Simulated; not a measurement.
Consider the cleavage of the B–B bond: `CNBB(O)S` + CH₃OH → `COB(O)S` + `BNC`.

Program: an electronic-structure code. Geometries: PBE0-D4/def2-TZVP. ΔE: electronic, gas phase. CCSD(T)/CBS is the MP2 limit (def2-TZVPP, def2-QZVPP) plus CCSD(T) − MP2 in def2-TZVPP, frozen cores. This one scheme is used for every species. Functionals use def2-TZVPP. One conformer a species, not always the lowest.

```json
{"level": "PBE0-D4", "ΔE (kJ/mol)": "-137.8"}
{"level": "MP2/CBS(def2)", "ΔE (kJ/mol)": "-147.8"}
```

Q: What does CCSD(T)/CBS give? (An estimate is asked.)

A: the program gave: -143.3 kJ/mol. The listed levels differ from it by 5.5, -4.5 kJ/mol.

Largest T1 diagnostic among the species: 0.014.

From PBE to PBE0 (25 % exact exchange), in def2-TZVPP and without D4, ΔE moves by −6.9 kJ/mol. In def2-TZVPP, CCSD(T) changes the Hartree–Fock value by +20.5 kJ/mol (the triples alone add +2.5 kJ/mol) and MP2 changes it by +15.9 kJ/mol.

CCSD(T)/CBS has its own doubt, a few kJ/mol and more with outer-core shells, so smaller differences from it don't rank the levels.

Wall-clock times of runs on species here: CCSD(T)/def2-QZVPP single point (2 runs), 25 to 87 s each. They ran on 2 threads of AMD EPYC 7R13 (where recorded), plus one NVIDIA H100 GPU for one of the runs. Some shared hosts and GPUs; development build.
